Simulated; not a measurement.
`C#C[SiH](F)OC` + `OB([SiH3])Cl` → `COB([SiH3])Cl` + `C#C[SiH](O)F`  (substitution at a C–O bond)

Gas-phase electronic energies from the program, PBE0-D4/def2-TZVP geometries. CCSD(T)/CBS is the MP2 limit (def2-TZVPP, def2-QZVPP) plus CCSD(T) − MP2 in def2-TZVPP, frozen cores. Functionals use def2-TZVPP. B3LYP here is the variant with VWN-RPA as its local correlation; programs differ in this. One conformer a species, not always the lowest.

`C#C[SiH](F)OC`:

Cartesian coordinates in Å:
```
C 2.517 0.562 -0.446
C 1.328 0.626 -0.634
Si -0.464 0.681 -0.955
F -0.990 2.060 -0.355
O -1.206 -0.575 -0.258
C -1.023 -1.030 1.068
H 3.569 0.512 -0.280
H -0.785 0.645 -2.388
H 0.038 -1.061 1.334
H -1.549 -0.382 1.775
H -1.434 -2.037 1.139
```

`OB([SiH3])Cl`:

```xyz
8

O    -0.102   -1.421   -1.183
B    -0.038   -0.801    0.007
Si    0.062    1.214    0.155
Cl   -0.041   -1.777    1.494
H    -0.146   -2.383   -1.121
H     0.048    1.873   -1.177
H     1.311    1.591    0.871
H    -1.094    1.705    0.953
```

`COB([SiH3])Cl`:

Cartesian coordinates in Å:
```
C 1.954 0.282 -0.852
O 0.768 0.460 -0.094
B -0.298 -0.343 -0.076
Si -1.897 0.096 1.082
Cl -0.361 -1.827 -1.062
H 2.053 1.128 -1.534
H 1.935 -0.649 -1.418
H 2.799 0.280 -0.162
H -3.111 0.222 0.229
H -2.132 -1.012 2.048
H -1.710 1.363 1.839
```

`C#C[SiH](O)F`:

Cartesian coordinates in Å:
```
C -2.039 0.592 0.319
C -0.892 0.374 0.019
Si 0.825 0.006 -0.457
O 1.354 -1.345 0.274
F 1.699 1.264 -0.026
H -3.053 0.791 0.583
H 0.982 -0.189 -1.905
H 1.125 -1.493 1.193
```

```
             level  ΔE (kcal/mol)
         r2SCAN-D4           -0.9
           PBE0-D4           -0.7
           ωB97X-V           -0.4
           ωB97M-V           -0.5
               PBE           -1.0
             B3LYP           -0.7
    MP2/def2-TZVPP           -1.0
SCS-MP2/def2-QZVPP           -0.8
```

What does CCSD(T)/CBS give? (Estimate.)

The program gave: -1.0 kcal/mol. The listed levels differ from it by 0.1, 0.3, 0.6, 0.5, 0.0, 0.3, 0.0, 0.2 kcal/mol.

Largest T1 diagnostic among the species: 0.013.

In def2-TZVPP, CCSD(T) changes the Hartree–Fock value by −1.1 kcal/mol (the triples alone add −0.2 kcal/mol) and MP2 changes it by −1.2 kcal/mol.

CCSD(T)/CBS has its own doubt, a few kJ/mol and more with outer-core shells, so smaller differences from it don't rank the levels.

Wall-clock times of runs on species here (8 to 11 atoms): PBE0-D4/def2-TZVPP single point (4 runs), 3.3 to 3.5 s each; wB97X-V/def2-TZVPP single point (4 runs), 8.5 to 9.5 s each; B97M-V/def2-TZVPP single point (3 runs), 11 s each; MP2/def2-QZVPP single point (4 runs), 19 to 28 s each; PBE0-D4/def2-TZVP relaxation (4 runs), 25 to 39 s each; PBE0-D4/def2-TZVP vibrational analysis (3 runs), 1.8 to 3.2 min each. They ran on 2 to 4 threads of Arm Neoverse V1 or Arm Neoverse V2. The hosts were shared with other jobs. The program was a development build.
